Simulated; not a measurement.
Ionisation ladder of polonium, from Po51+ to Po61+. Each ion is in the ground configuration listed by NIST, and IE = E(next ion) - E(this ion). All-electron calculation, Dirac Kohn-Sham, BLYP, spin-unpolarised, spherical densities, finite nucleus; open shells fill j = l - 1/2 first; Fermi nuclear charge, rms radius 5.5628 fm. Program: a radial shooting solver on a logarithmic mesh with Libxc functionals.

species      configuration  E (hartree)  IE, Delta-SCF (eV)  -e(HOMO) (eV)   HOMO  <r> HOMO (bohr)  IE, NIST (eV)       kind  error (eV)
Po51+    [Ar] 3d10 4s2 4p3  -20303.5213              2942.0         2909.0  4p3/2            0.347           2938     theory        +4.0
Po52+    [Ar] 3d10 4s2 4p2  -20195.4031              3206.8         3171.4  4p1/2            0.323           3194     theory       +12.8
Po53+    [Ar] 3d10 4s2 4p1  -20077.5544              3277.8         3242.3  4p1/2            0.322           3268     theory        +9.8
Po54+        [Ar] 3d10 4s2  -19957.0970              3468.5         3433.8  4s1/2            0.326           3450     theory       +18.5
Po55+        [Ar] 3d10 4s1  -19829.6336              3537.9         3503.1  4s1/2            0.324           3524  semi-emp.       +13.7
Po56+            [Ar] 3d10  -19699.6199              5787.4         5711.9  3d5/2            0.152           5785     theory        +2.4
Po57+             [Ar] 3d9  -19486.9362              5939.5         5863.2  3d5/2            0.151           5930     theory        +9.5
Po58+             [Ar] 3d8  -19268.6625              6093.1         6016.1  3d5/2            0.150           6084     theory        +9.1
Po59+             [Ar] 3d7  -19044.7461              6248.0         6170.3  3d5/2            0.149           6248     theory        0.0
Po60+             [Ar] 3d6  -18815.1345              6404.4         6326.0  3d5/2            0.148           6405     theory        -0.6
Po61+             [Ar] 3d5  -18579.7763              6562.2         6483.1  3d5/2            0.147           6557     theory        +5.2

Reference values: NIST Atomic Spectra Database (exp. = measured, semi-emp. = semi-empirical, theory = theoretical value adopted there). Errors are taken from the NIST values before rounding. The ionisation energy per charge of the ion left behind rises most, in proportion, at Po56+ ([Ar] 3d10), from 63.176 to 101.53 eV. Spin polarisation and multiplet splitting are left out, so open shells lie too high by an amount that depends on their filling.

Beside tabulated values, note that spin-unpolarised runs miss the spin-polarisation part of the exchange energy of open shells.

Run times: 12 timed runs behind this took 0.06 to 3.4 s of wall time each (median 0.08 s), on one thread (processor not recorded).
